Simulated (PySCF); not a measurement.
# How methods differ on the ionisation energy of Pu⁶⁴⁺

Pu⁶⁴⁺ [Ar] 3d10 4s2 (1S) → Pu⁶⁵⁺ [Ar] 3d10 4s1 (2S), as a difference of total energies. Computed with PySCF 2.14 in an uncontracted even-tempered set (17 s from 11 bohr⁻², ratio 2.5; 14 p from 14 bohr⁻², ratio 2.5; 7 d from 25 bohr⁻², ratio 2.5; 4 f from 61 bohr⁻², ratio 2.7; 4 g from 92 bohr⁻², ratio 2.7), with scalar relativity by spin-free X2C-1e. Correlated levels: outer shells: [Ne] frozen; virtual orbitals above 40 to 60 times the deepest correlated orbital energy dropped. The calculations carry no spin-orbit coupling.

```tsv
method	ionisation energy (eV)
UHF	4799.7
LDA	4810.6
PBE	4812.3
PBE0	4809.4
r2SCAN	4803.8
PBEsol	4809.9
PW91	4813.0
MP2 (outer shells)	4802.7
SCS-MP2 (outer shells)	4802.6
```

Task: How much does correlation contribute at MP2 (outer shells)?

Result: 4802.7 − (4799.7) = 3.0 eV, measured against UHF.

Breit and QED terms and the two-electron picture change are absent.

For comparison: 4807 ± 24 eV (theoretical estimate listed by NIST; NIST Atomic Spectra Database, ionization energies).
